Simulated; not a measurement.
Results of a calculation; reference values are marked as such.
Q: Neutral radon, [Rn]. Level of theory: non-relativistic Kohn-Sham, LDA (Slater exchange, Perdew-Wang correlation), spin-polarised, spherical densities, point nucleus (a radial shooting solver on a logarithmic mesh with Libxc functionals). Every spin shell is full or empty, so the densities are truly spherical. Functionals are evaluated on that one density, not self-consistently. Rank these orbital-free kinetic functionals by their error against the exact value of the orbitals, and give that value: Thomas-Fermi, von Weizsacker, LC94, APBEK, Pearson, LKT, PG1, Ernzerhof.

A: Exact: 21854.7 hartree. From best to worst, with 100 (|E| - |E exact|)/|E exact| (equal figures are ties): LC94 +0.03, APBEK +0.06, Ernzerhof -0.46, Pearson -0.80, Thomas-Fermi -4.50, PG1 +12.06, LKT +15.48, von Weizsacker -65.48.

Run time: the calculation behind this took 0.41 s on one thread (processor not recorded).
